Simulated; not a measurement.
A set of 12 reactions (bond dissociation), with CCSD(T)/CBS values in kJ/mol:

| reaction | ΔE |
| --- | --- |
| `CB(Cl)[SiH2]O` → `C[B]Cl`• + `O[SiH2]`• | 369.1 |
| `O[SiH]([SiH3])[O][AlH2]` → `[O][AlH2]`• + `O[SiH][SiH3]`• | 584.8 |
| `[F][AlH][SH]` → `[F][AlH]`• + `[SH]`• | 417.3 |
| `CO[Si](C)(O)Cl` → Cl• + `CO[Si](C)O`• | 514.7 |
| `O=C=[N][GeH]([Cl])[Cl]` → `[Cl][GeH][Cl]`• + `[N]=C=O`• | 434.2 |
| `C[O][SnH]([NH2])[O]C` → `C[O]`• + `C[O][SnH][NH2]`• | 360.3 |
| `C#[C][SnH2][F]` → F• + `C#[C][SnH2]`• | 512.3 |
| `O[SiH2][O][GeH2][OH]` → `[OH][GeH2]`• + `[O][SiH2]O`• | 495.0 |
| `N[SiH](O)O` → H• + `N[Si](O)O`• | 425.0 |
| `[Cl][SnH2][Si](Cl)(Cl)Cl` → `Cl[Si](Cl)Cl`• + `[Cl][SnH2]`• | 292.7 |
| `N#C[Si](F)(F)F` → F• + `N#C[Si](F)F`• | 699.8 |
| `CN[SiH2]OC` → `[CH3]`• + `CO[SiH2][NH]`• | 408.5 |

Calculated with an electronic-structure code (gas phase, PBE0-D4/def2-TZVP geometries, no zero-point term in ΔE). CCSD(T)/CBS adds triple-zeta CCSD(T) − MP2 to the extrapolated MP2 energy (def2 sets, frozen cores). Small cases extrapolate CCSD(T) itself. Functionals use def2-TZVPP. Open shells (•) are unrestricted, without spin–orbit coupling. Spin–orbit coupling would lower the free atoms: a little for Cl, F. def2 core potentials past Kr. For Ge, Sn outer-core shells are correlated without core-valence functions, so the limit isn't a true one: a few kJ/mol of doubt a bond, and 10 to 20 or more in all where bonds break to atoms. Scalar relativity is left out up to krypton. One conformer a species, not always the lowest.

Q: Give the mean, mean absolute and largest difference (level minus CCSD(T)/CBS, kJ/mol) for: r2SCAN-D4, PBE0-D4, ωB97X-V, ωB97M-V, B2PLYP, PBE, r2SCAN, PBE0, SCS-MP2/def2-TZVPP, CCSD(T)/def2-TZVPP, HF/def2-QZVPP, MP2/def2-QZVPP, MP2/CBS(def2), CCSD/CBS(def2). (Estimate.)

A: The calculation gave: 
```tsv
level	mean	mean absolute	largest
r2SCAN-D4	-34.5	34.5	-61.2
PBE0-D4	-27.1	27.1	-49.6
ωB97X-V	-9.5	9.8	-24.4
ωB97M-V	-9.7	12.0	-30.0
B2PLYP	-24.2	24.2	-40.5
PBE	-37.4	37.4	-67.5
r2SCAN	-36.5	36.5	-64.1
PBE0	-33.6	33.6	-57.7
SCS-MP2/def2-TZVPP	2.7	9.0	33.8
CCSD(T)/def2-TZVPP	-14.5	14.5	-27.7
HF/def2-QZVPP	-128.7	128.7	-171.8
MP2/def2-QZVPP	19.3	21.9	52.9
MP2/CBS(def2)	25.5	27.2	57.8
CCSD/CBS(def2)	-8.3	8.4	-12.1
```

The largest T1 diagnostic in the set is 0.026, for `[N]=C=O`• (customary mark 0.045).

CCSD(T)/CBS is a level of theory with its own doubt, and the functionals carry their triple-zeta basis error, so these figures describe this set and don't rank the functionals.

Wall times of runs on species here (2 to 15 atoms): PBE0-D4/def2-TZVPP single point (32 runs), 0.35 to 9 s each on 2 to 4 threads, plus one NVIDIA H100 GPU for 4 of the runs; wB97X-V/def2-TZVPP single point (32 runs), 1.1 to 25 s each on 2 to 4 threads, plus one NVIDIA H100 GPU for 4 of the runs; CCSD(T)/def2-TZVPP single point (32 runs), 1.1 s to 5.3 min each on 2 to 4 threads, plus one NVIDIA H100 GPU for 9 of the runs; PBE0-D4/def2-TZVP vibrational analysis (24 runs), 3.1 s to 3.4 min each on 2 to 4 threads. They ran on various AMD EPYC and Arm Neoverse processors (where recorded). Some hosts and some GPUs were shared, and the program was a development build.
